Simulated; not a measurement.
Trial structure: WF5(OH), ligands placed rigidly round W1: octahedral.

```xyz
8

W      0.0028     0.3411     0.0041
F      0.0028     0.3411     1.8426
F      0.0028     0.3411    -1.8569
F      1.8642     0.3411     0.0041
F      0.0028     2.2028     0.0041
F     -1.8588     0.3411     0.0041
O      0.0028    -1.4722     0.0041
H     -0.0192    -2.4359    -0.0060
```
Charge 0, spin multiplicity 3.

Calculation: PBE0/def2-TZVP with def2 ECPs, unrestricted.

After 18 energy evaluations the energy has fallen by 39.7 kcal/mol and the intended bonds are there, in a shape that is six-coordinate with largest angles of 178° and 176°, trans F/F, F/F, F/O. The end point (Cs): minimum.

Final distances W1–F2 1.837 Å, W1–F3 1.837 Å, W1–F4 1.884 Å, W1–F5 1.848 Å, W1–F6 1.905 Å, W1–O7 2.258 Å; angles at W1 76, 76, 83, 89, 89, 89, 91, 91, 94, 95, 104, 104, 152, 176, 178°.

At the end point <S²> = 2.00. Spin–orbit coupling is left out, which matters for heavy atoms. The multiplicity was held at 3; other spin states were not computed. As a d⁰ W(VI) compound, WF5(OH) has a closed-shell singlet ground state, so this shape and its long W–O bond belong to an excited triplet. Bonds are judged by distance (1.2 times the sum of covalent radii, 1.32 for bridging hydrogen, 1.5 where pieces are held stiffly; atoms across a flat four-ring of two O, N, S or halogen bridges, and doubly bridged s-block atoms, are not joined).
